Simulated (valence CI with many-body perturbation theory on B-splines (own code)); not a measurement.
E1 transitions of Rf XXII

Level of theory: relativistic CI+MBPT: five valence electrons over a frozen Dirac-Fock core [Xe] 4f14 5d10, a basis of 7 s, 7 p, 7 d, 7 f, 4 g, 2 h functions for each j, with the one-electron correlation potential Σ1, the two-electron term Σ2, the three-electron term Σ3, Breit, model QED; selected CI, second order for the rest, scaled by the run's own slope (own B-spline code, finite nucleus).

No measured spectrum was set against this ion. As an estimate, terms of the open shell hold to a few per cent of their energy, and close levels can change places. Among the levels kept, up to 1100 cm⁻¹ of a level comes from second order outside the variational space, and about a tenth of that is noise between levels of different J, which matters for small intervals. The start configuration was taken from a lighter ion of the sequence.

Lines 101 to 150 of 543 in falling wavelength, among levels below 34.343 eV, chosen from the strongest by gf and those to the six lowest levels. Wavelengths and rates use the calculated energies, so an error of 2000 cm⁻¹ moves a line at 72.97 nm by 1.5 % and its rate by three times that or more. Electric multipoles are in the length gauge, E1 and E2 with the static RPA response of the core. Weak lines are less certain than strong ones. Lines between different terms over intervals too small for the method are left out, as are lines whose strength nearly cancels. Where a level lies close to another of its J and parity, the split of strength between their lines is uncertain. The highest levels of a list are the least certain.

Levels are named by their leading jj configuration (3d3/2^4 stands for four electrons in 3d with j = 3/2), which in mixed levels can hold well under half, so a name can repeat and another be missing. Letters in brackets count levels of one name in rising energy.

```
λ vac (nm)                            Upper                            Lower   A (s⁻¹)  S (a.u.) with core polarisation  S without
     72.97     (5f5/2 5f7/2^3 6s) J=5/2 [a]   (5f5/2 5f7/2^2 6s^2) J=7/2 [d]  7.61e+05                         8.76e-04   1.28e-03
     72.93     (5f5/2 5f7/2^3 6s) J=9/2 [b]   (5f5/2 5f7/2^2 6s^2) J=9/2 [c]  7.11e+05                         1.36e-03   1.99e-03
     72.92  (5f5/2^2 5f7/2^2 6s) J=11/2 [b]   (5f5/2^2 5f7/2 6s^2) J=9/2 [b]  4.62e+05                         1.06e-03   1.54e-03
     72.87     (5f5/2^3 5f7/2 6s) J=9/2 [b]   (5f5/2^2 5f7/2 6s^2) J=9/2 [a]  1.07e+05                         2.04e-04   2.97e-04
     72.85     (5f5/2^3 5f7/2 6s) J=9/2 [e]   (5f5/2^2 5f7/2 6s^2) J=9/2 [b]  1.48e+06                         2.83e-03   4.11e-03
     72.82     (5f5/2 5f7/2^3 6s) J=7/2 [b]   (5f5/2 5f7/2^2 6s^2) J=7/2 [c]  4.56e+05                         6.94e-04   1.00e-03
     72.74    (5f5/2 5f7/2^3 6s) J=15/2 [a]  (5f5/2 5f7/2^2 6s^2) J=13/2 [b]  2.09e+05                         6.35e-04   9.42e-04
     72.46  (5f5/2^2 5f7/2^2 6s) J=19/2 [b]      (5f5/2 5f7/2^2 6s^2) J=17/2  2.53e+05                         9.51e-04   1.37e-03
     72.44     (5f5/2^3 5f7/2 6s) J=7/2 [d]   (5f5/2^2 5f7/2 6s^2) J=9/2 [b]  6.34e+05                         9.51e-04   1.38e-03
     72.21  (5f5/2^2 5f7/2^2 6s) J=13/2 [g]  (5f5/2 5f7/2^2 6s^2) J=13/2 [b]  2.84e+05                         7.38e-04   1.07e-03
     72.10     (5f5/2^3 5f7/2 6s) J=7/2 [e]   (5f5/2^2 5f7/2 6s^2) J=9/2 [b]  2.28e+06                         3.38e-03   4.93e-03
     72.09  (5f5/2^2 5f7/2^2 6s) J=11/2 [g]  (5f5/2 5f7/2^2 6s^2) J=13/2 [b]  2.74e+05                         6.09e-04   8.90e-04
     71.98  (5f5/2^2 5f7/2^2 6s) J=13/2 [d]  (5f5/2 5f7/2^2 6s^2) J=11/2 [a]  7.30e+05                         1.88e-03   2.74e-03
     71.89  (5f5/2^2 5f7/2^2 6s) J=11/2 [j]             (5f7/2^3 6s^2) J=9/2  9.52e+05                         2.10e-03   3.06e-03
     71.77  (5f5/2^2 5f7/2^2 6s) J=17/2 [b]      (5f5/2 5f7/2^2 6s^2) J=15/2  2.39e+05                         7.85e-04   1.14e-03
     71.72   (5f5/2^2 5f7/2^2 6s) J=9/2 [f]   (5f5/2 5f7/2^2 6s^2) J=7/2 [b]  2.97e+05                         5.40e-04   7.83e-04
     71.71    (5f5/2^3 5f7/2 6s) J=11/2 [b]   (5f5/2^2 5f7/2 6s^2) J=9/2 [a]  1.74e+05                         3.81e-04   5.54e-04
     71.60     (5f5/2^3 5f7/2 6s) J=7/2 [c]   (5f5/2^2 5f7/2 6s^2) J=5/2 [a]  9.27e+05                         1.34e-03   1.96e-03
     71.49     (5f5/2 5f7/2^3 6s) J=5/2 [b]   (5f5/2 5f7/2^2 6s^2) J=7/2 [d]  1.54e+06                         1.66e-03   2.41e-03
     71.43   (5f5/2^2 5f7/2^2 6s) J=9/2 [a]   (5f5/2^2 5f7/2 6s^2) J=9/2 [b]  8.33e+05                         1.50e-03   2.18e-03
     71.28     (5f5/2^3 5f7/2 6s) J=9/2 [d]   (5f5/2^2 5f7/2 6s^2) J=7/2 [b]  3.66e+05                         6.54e-04   9.45e-04
     71.25  (5f5/2^2 5f7/2^2 6s) J=11/2 [d]   (5f5/2 5f7/2^2 6s^2) J=9/2 [a]  5.49e+05                         1.18e-03   1.71e-03
     70.92               (5f5/2^4 6s) J=9/2             (5f5/2^3 6s^2) J=9/2  7.33e+04                         1.29e-04   1.89e-04
     70.60     (5f5/2 5f7/2^3 6s) J=9/2 [c]   (5f5/2 5f7/2^2 6s^2) J=9/2 [c]  4.14e+05                         7.20e-04   1.04e-03
     70.36    (5f5/2 5f7/2^3 6s) J=13/2 [c]            (5f7/2^3 6s^2) J=11/2  2.57e+05                         6.18e-04   9.01e-04
     70.35     (5f5/2^3 5f7/2 6s) J=7/2 [d]   (5f5/2^2 5f7/2 6s^2) J=5/2 [b]  8.05e+05                         1.11e-03   1.60e-03
     70.28  (5f5/2^2 5f7/2^2 6s) J=15/2 [f]            (5f7/2^3 6s^2) J=15/2  2.76e+05                         7.58e-04   1.10e-03
     70.21  (5f5/2^2 5f7/2^2 6s) J=11/2 [f]   (5f5/2 5f7/2^2 6s^2) J=9/2 [b]  6.71e+05                         1.37e-03   2.02e-03
     70.08   (5f5/2^2 5f7/2^2 6s) J=5/2 [a]   (5f5/2^2 5f7/2 6s^2) J=5/2 [b]  8.38e+05                         8.55e-04   1.25e-03
     69.83     (5f5/2^3 5f7/2 6s) J=9/2 [c]   (5f5/2^2 5f7/2 6s^2) J=7/2 [a]  4.69e+05                         7.88e-04   1.15e-03
     69.79  (5f5/2^2 5f7/2^2 6s) J=15/2 [e]      (5f5/2 5f7/2^2 6s^2) J=17/2  4.89e+05                         1.31e-03   1.94e-03
     69.58   (5f5/2^2 5f7/2^2 6s) J=9/2 [c]   (5f5/2 5f7/2^2 6s^2) J=9/2 [a]  5.06e+05                         8.42e-04   1.23e-03
     69.50  (5f5/2^2 5f7/2^2 6s) J=17/2 [e]      (5f5/2 5f7/2^2 6s^2) J=17/2  2.63e+06                         7.83e-03   1.14e-02
     69.36   (5f5/2^2 5f7/2^2 6s) J=5/2 [i]   (5f5/2 5f7/2^2 6s^2) J=3/2 [b]  9.99e+05                         9.87e-04   1.43e-03
     69.23     (5f5/2 5f7/2^3 6s) J=9/2 [c]   (5f5/2 5f7/2^2 6s^2) J=7/2 [d]  3.55e+05                         5.82e-04   8.63e-04
     69.22     (5f5/2 5f7/2^3 6s) J=7/2 [a]   (5f5/2 5f7/2^2 6s^2) J=5/2 [b]  5.44e+05                         7.13e-04   1.05e-03
     68.88    (5f5/2 5f7/2^3 6s) J=11/2 [c]   (5f5/2 5f7/2^2 6s^2) J=9/2 [c]  1.02e+06                         1.98e-03   2.89e-03
     68.88  (5f5/2^2 5f7/2^2 6s) J=15/2 [a]      (5f5/2^2 5f7/2 6s^2) J=15/2  2.60e+05                         6.70e-04   9.67e-04
     68.88     (5f5/2^3 5f7/2 6s) J=5/2 [d]   (5f5/2^2 5f7/2 6s^2) J=5/2 [a]  4.70e+05                         4.55e-04   6.63e-04
     68.79   (5f5/2^2 5f7/2^2 6s) J=9/2 [h]   (5f5/2 5f7/2^2 6s^2) J=9/2 [b]  2.99e+05                         4.81e-04   7.05e-04
     68.76     (5f5/2 5f7/2^3 6s) J=7/2 [d]   (5f5/2 5f7/2^2 6s^2) J=9/2 [c]  3.51e+05                         4.51e-04   6.47e-04
     68.60  (5f5/2^2 5f7/2^2 6s) J=13/2 [b]  (5f5/2^2 5f7/2 6s^2) J=11/2 [b]  5.30e+05                         1.18e-03   1.72e-03
     68.56     (5f5/2^3 5f7/2 6s) J=7/2 [c]   (5f5/2^2 5f7/2 6s^2) J=9/2 [a]  1.70e+05                         2.16e-04   3.12e-04
     68.20   (5f5/2^2 5f7/2^2 6s) J=7/2 [a]   (5f5/2^2 5f7/2 6s^2) J=5/2 [b]  6.72e+05                         8.41e-04   1.22e-03
     68.19  (5f5/2^2 5f7/2^2 6s) J=13/2 [i]            (5f7/2^3 6s^2) J=15/2  3.13e+05                         6.86e-04   1.01e-03
     67.84  (5f5/2^2 5f7/2^2 6s) J=11/2 [e]  (5f5/2 5f7/2^2 6s^2) J=11/2 [a]  1.03e+06                         1.91e-03   2.77e-03
     67.77   (5f5/2^2 5f7/2^2 6s) J=3/2 [a]       (5f5/2^2 5f7/2 6s^2) J=1/2  8.86e+05                         5.44e-04   7.90e-04
     67.76  (5f5/2^2 5f7/2^2 6s) J=13/2 [e]  (5f5/2 5f7/2^2 6s^2) J=11/2 [a]  8.03e+05                         1.73e-03   2.52e-03
     67.73   (5f5/2^2 5f7/2^2 6s) J=3/2 [a]   (5f5/2^2 5f7/2 6s^2) J=3/2 [b]  8.10e+05                         4.97e-04   7.24e-04
     67.73   (5f5/2^2 5f7/2^2 6s) J=5/2 [b]   (5f5/2^2 5f7/2 6s^2) J=5/2 [b]  1.52e+06                         1.40e-03   2.04e-03
```

Time and hardware: the run behind this took 29 min on one thread of Intel Xeon at 2.3 GHz. The host was shared with other jobs, which can slow a run.
